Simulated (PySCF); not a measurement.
C2H6Si2.
Numbering: `[SiH3:1][C:2]#[C:3][SiH3:4]` (hydrogens: H5, H6, H7 on Si1; H8, H9, H10 on Si4)

Geometry (GFN2-xTB, Å), atoms numbered from 1 in this order:
```xyz
10
C2H6Si2 angstrom
Si     2.423   -0.392    0.204
C      0.599   -0.096    0.247
C     -0.597    0.097    0.276
Si    -2.421    0.393    0.318
H      2.667   -1.808    0.488
H      2.915   -0.043   -1.132
H      3.051    0.456    1.221
H     -3.048   -0.450   -0.705
H     -2.664    1.811    0.039
H     -2.915    0.038    1.651
```

Theory: PySCF 2.14.0, density-fitted response routines, TDDFT B3LYP/def2-SVPD, vertical, gas phase, core orbitals frozen in the response.

Frontier orbitals with the atoms that hold most of them (Löwdin shares over 4%, at most four atoms):

| orbital | ε (eV) | atoms |
| --- | --- | --- |
| LUMO+2 | 0.13 | Si4 25%, Si1 25%, C3 11%, C2 11% |
| LUMO+1 | -0.66 | C3 27%, C2 27%, Si4 14%, Si1 14% |
| LUMO | -0.66 | C2 27%, C3 27%, Si1 14%, Si4 14% |
| HOMO | -7.88 | C2 38%, C3 38%, Si1 6%, Si4 6% |
| HOMO-1 | -7.88 | C2 38%, C3 38%, Si1 6%, Si4 6% |
| HOMO-2 | -9.97 | Si1 21%, Si4 21%, H10 16%, H6 16% |
| HOMO-3 | -9.97 | Si4 21%, Si1 21%, H7 14%, H8 14% |

Within 0.005 eV of a neighbour in this list lie HOMO-3/HOMO-2, HOMO-1/HOMO and LUMO/LUMO+1 (point group found: D3d); within a degenerate set the shares of single atoms can hang on how the components are chosen.

Task: The HOMO–LUMO gap is 7.21 eV. Where does the response calculation put the lowest singlet, and from which orbitals?

Result: S1 is at 5.64 eV (f = 0.0000), 1.57 eV below the gap, made of HOMO-1/HOMO→LUMO/LUMO+1 (≥90%). Without the coupling terms of the response equations the lowest excitation would equal the gap.

Next come S2 at 5.81 eV (f 0.0031), HOMO-1/HOMO→LUMO/LUMO+1 (≥96%); S3 at 5.81 eV (f 0.0031), HOMO-1/HOMO→LUMO/LUMO+1 (≥96%); S4 at 7.09 eV (f 0.0004), HOMO-1/HOMO→LUMO+2 (97%); S5 at 7.09 eV (f 0.0004), HOMO-1/HOMO→LUMO+2 (97%).

Orbitals of the list HOMO-3 to LUMO+2 that lie within 0.01 eV of each other are written together with a slash and their weights summed (≥ marks a lower bound); for degenerate orbitals outside that list single weights are arbitrary.

Löwdin shares depend on the basis, the more so with diffuse functions.

The run took 8.9 s on x86-64 server, one thread, no GPU (shared host).
